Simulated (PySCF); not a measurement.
# Radial density of Rn⁸⁵⁺ (radon, charge +85)

BP86, 1s1, 2S determinant. Computed with PySCF 2.14 in an uncontracted even-tempered set (15 s from 290 bohr⁻², ratio 2.2; 7 p from 440 bohr⁻², ratio 2.4; 4 d from 1300 bohr⁻², ratio 2.4; 3 f from 2000 bohr⁻², ratio 2.4; 3 g from 3000 bohr⁻², ratio 2.4), with no relativity, point nucleus.

| r (bohr) | 4πr²ρ (e/bohr) | 4πr²(ρα − ρβ) |
| --- | --- | --- |
| 0.000302 | 0.2199 | 0.2199 |
| 0.000507 | 0.6007 | 0.6007 |
| 0.000854 | 1.601 | 1.6011 |
| 0.00144 | 4.098 | 4.0984 |
| 0.00241 | 9.797 | 9.7967 |
| 0.00406 | 20.88 | 20.8765 |
| 0.00683 | 36.67 | 36.6686 |
| 0.0115 | 46.54 | 46.5356 |
| 0.0193 | 34.20 | 34.1971 |
| 0.0325 | 10.03 | 10.0306 |
| 0.0547 | 0.6281 | 0.6281 |
| 0.0920 | 0.002799 | 0.0028 |

A non-relativistic calculation at this Z misses sizeable relativistic shifts. For one electron the Hartree and exchange-correlation energies should cancel; what remains is the self-interaction error.
